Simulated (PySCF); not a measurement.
Molfile (atoms numbered from 1):
```
C3H10N2O2Si2
     RDKit          3D

 19 18  0  0  0  0  0  0  0  0999 V2000
    2.8595   -1.6283    1.0880 C   0  0  0  0  0  0  0  0  0  0  0  0
    2.1520   -0.9730    0.2931 N   0  0  0  0  0  0  0  0  0  0  0  0
    1.6732    0.6742    0.1320 Si  0  0  0  0  0  4  0  0  0  0  0  0
   -0.5998    0.6138    0.5426 Si  0  0  2  0  0  4  0  0  0  0  0  0
   -1.3718   -0.5512   -0.3054 O   0  0  0  0  0  0  0  0  0  0  0  0
   -1.0695   -1.9177   -0.3107 C   0  0  0  0  0  0  0  0  0  0  0  0
   -1.4632    2.1844   -0.1108 C   0  0  0  0  0  0  0  0  0  0  0  0
   -2.3839    2.0490   -1.0849 N   0  0  0  0  0  0  0  0  0  0  0  0
   -1.1524    3.2727    0.3413 O   0  0  0  0  0  0  0  0  0  0  0  0
    3.4225   -1.1974    1.9193 H   0  0  0  0  0  0  0  0  0  0  0  0
    2.9445   -2.7061    0.9659 H   0  0  0  0  0  0  0  0  0  0  0  0
    2.4005    1.6555    0.9501 H   0  0  0  0  0  0  0  0  0  0  0  0
    2.0366    0.8882   -1.2752 H   0  0  0  0  0  0  0  0  0  0  0  0
   -0.9564    0.4841    1.9696 H   0  0  0  0  0  0  0  0  0  0  0  0
   -1.5782   -2.3755   -1.1594 H   0  0  0  0  0  0  0  0  0  0  0  0
    0.0073   -2.0715   -0.3983 H   0  0  0  0  0  0  0  0  0  0  0  0
   -1.4179   -2.3836    0.6135 H   0  0  0  0  0  0  0  0  0  0  0  0
   -2.6429    1.1340   -1.4059 H   0  0  0  0  0  0  0  0  0  0  0  0
   -2.8701    2.8577   -1.4426 H   0  0  0  0  0  0  0  0  0  0  0  0
  1  2  2  0
  2  3  1  0
  3  4  1  0
  4  5  1  0
  5  6  1  0
  4  7  1  0
  7  8  1  0
  7  9  2  0
  1 10  1  0
  1 11  1  0
  3 12  1  0
  3 13  1  0
  4 14  1  1
  6 15  1  0
  6 16  1  0
  6 17  1  0
  8 18  1  0
  8 19  1  0
M  END
```

Level of theory: GFN2-xTB structure, shieldings: GIAO PBE0/pcSseg-1, in PySCF (one conformer, non-relativistic Hamiltonian, no solvent model, one averaged value for each set of equivalent atoms).

Question: List the cross peaks expected in HSQC, COSY and HMBC spectra.

Answer: 

HSQC (one-bond C–H):
```tsv
δH	δC
8.76 (H10)	173.2 (C1)
8.64 (H11)	173.2 (C1)
4.02 (H15/H16/H17)	54.2 (C6)
```

COSY cross peaks (H two or three bonds apart, from the bond graph; peaks can be absent where the dihedral angle is near 90°):
```tsv
δH	δH
8.76 (H10)	8.64 (H11)
5.48 (H13)	5.22 (H12)
5.48 (H13)	5.05 (H14)
5.22 (H12)	5.05 (H14)
```

HMBC (two and three bonds, from the bond graph):
```tsv
δH	δC
5.48 (H13)	184.2 (C7), 173.2 (C1)
5.22 (H12)	184.2 (C7), 173.2 (C1)
5.05 (H14)	184.2 (C7), 54.2 (C6)
```

Referencing at the same level of theory: TMS for 1H (σref 31.72), 13C (σref 186.93).

OH/NH shifts are gas-phase values; hydrogen bonding in solution moves them, usually downfield. Shifts are as computed. Against solution values, carbons near 30 ppm lie about +3 ppm off and those near 130 ppm about +5 ppm. Of 1211 compounds with measured shifts, 218 miss one by over three times the rms of a fit or turn the order of signals round; such compounds aren't used in these exercises. Hydrogen bonding in solution deshields acid and N–H amide carbonyl carbons by as much as 10 ppm beyond these values.

Cost: the PBE0/pcSseg-1 NMR shielding run behind this (19 atoms in its input) took 98 s (wall time) on one thread of Arm Neoverse N1, with a peak memory of 1 GiB. The host was shared with other jobs.
